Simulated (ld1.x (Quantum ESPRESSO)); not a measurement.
**Scattering properties, TM potential for At (Z = 85)**

| Quantity | Value |
| --- | --- |
| Element | astatine |
| Generator | ld1.x (Quantum ESPRESSO) 7.5 |
| Type | norm-conserving Troullier–Martins (Kleinman–Bylander form) |
| Functional | PBEsol |
| Relativity | fully relativistic |
| Frozen core | [Xe] 4f14 |
| Valence charge | 17 |
| Reference configuration | 5d10 6s1.5 6p5.5 |
| Partial waves | 6s (bound): rc 1.30 bohr; 5d (bound): rc 1.75 bohr; 6p (bound): rc 1.95 bohr |
| Local potential | the p channel |
| Core correction | none |

Open shells are filled in proportion to 2j + 1 (rel_dist='average').

The phase is arctan(r·u′/u) with u = r·R(r), unwrapped; energies in Ry, scanned from -5 to 5 Ry. A pole is an energy at which the radial function vanishes at the test radius. The pseudo phase is shifted by a multiple of π to meet the all-electron one at the reference energy, and phase errors are pseudo minus all-electron; the curves can meet again beyond the range given. Levels narrower than the energy grid can be missing from the lists of poles.

```json
{"channel": "s", "radius (bohr)": "2.15", "reference energy (Ry)": "-1.45", "poles, all-electron": "0.97", "poles, pseudo": "0.63, 4.30", "unbroken range about the reference energy with phases within 0.05 rad": "below 1.1", "phase error 1 Ry above the reference energy (rad)": "-0.009"}
{"channel": "p1/2", "radius (bohr)": "2.15", "reference energy (Ry)": "-0.68", "poles, all-electron": "2.67", "poles, pseudo": "2.95", "unbroken range about the reference energy with phases within 0.05 rad": "not even at the reference energy", "phase error 1 Ry above the reference energy (rad)": "+0.250"}
{"channel": "p3/2", "radius (bohr)": "2.15", "reference energy (Ry)": "-0.46", "poles, all-electron": "3.93", "poles, pseudo": "2.95", "unbroken range about the reference energy with phases within 0.05 rad": "not even at the reference energy", "phase error 1 Ry above the reference energy (rad)": "-0.145"}
{"channel": "d3/2", "radius (bohr)": "2.15", "reference energy (Ry)": "-3.12", "poles, all-electron": "-2.88", "poles, pseudo": "-2.88", "unbroken range about the reference energy with phases within 0.05 rad": "below -0.4", "phase error 1 Ry above the reference energy (rad)": "+0.013"}
{"channel": "d5/2", "radius (bohr)": "2.15", "reference energy (Ry)": "-2.83", "poles, all-electron": "-2.55", "poles, pseudo": "-2.54", "unbroken range about the reference energy with phases within 0.05 rad": "below -0.1", "phase error 1 Ry above the reference energy (rad)": "+0.013"}
```

The potential misses its own reference levels by up to 2.3 eV, so it is not fit for use.

Phases in the p1/2 channel:

| E (Ry) | all-electron | pseudo |
| --- | --- | --- |
| -5.00 | 1.316 | 1.320 |
| -4.74 | 1.305 | 1.310 |
| -4.48 | 1.293 | 1.300 |
| -4.22 | 1.279 | 1.288 |
| -3.96 | 1.264 | 1.274 |
| -3.70 | 1.246 | 1.259 |
| -3.44 | 1.224 | 1.241 |
| -3.18 | 1.199 | 1.221 |
| -2.92 | 1.167 | 1.196 |
| -2.66 | 1.129 | 1.167 |
| -2.40 | 1.079 | 1.131 |
| -2.14 | 1.013 | 1.087 |
| -1.88 | 0.923 | 1.028 |
| -1.62 | 0.793 | 0.951 |
| -1.36 | 0.600 | 0.845 |
| -1.10 | 0.308 | 0.692 |
| -0.84 | -0.087 | 0.467 |
| -0.58 | -0.496 | 0.147 |
| -0.32 | -0.813 | -0.242 |
| -0.06 | -1.026 | -0.604 |
| 0.20 | -1.168 | -0.874 |
| 0.46 | -1.266 | -1.058 |
| 0.72 | -1.338 | -1.186 |
| 0.98 | -1.392 | -1.277 |
| 1.24 | -1.434 | -1.345 |
| 1.50 | -1.468 | -1.398 |
| 1.76 | -1.497 | -1.441 |
| 2.02 | -1.522 | -1.476 |
| 2.28 | -1.543 | -1.506 |
| 2.54 | -1.562 | -1.533 |
| 2.80 | -1.579 | -1.558 |
| 3.06 | -1.595 | -1.580 |
| 3.32 | -1.610 | -1.602 |
| 3.58 | -1.625 | -1.623 |
| 3.84 | -1.639 | -1.644 |
| 4.10 | -1.652 | -1.666 |
| 4.36 | -1.666 | -1.690 |
| 4.62 | -1.680 | -1.717 |
| 4.88 | -1.694 | -1.748 |

Time and hardware: the calculation behind this needed 8.7 s on one thread (processor not recorded).
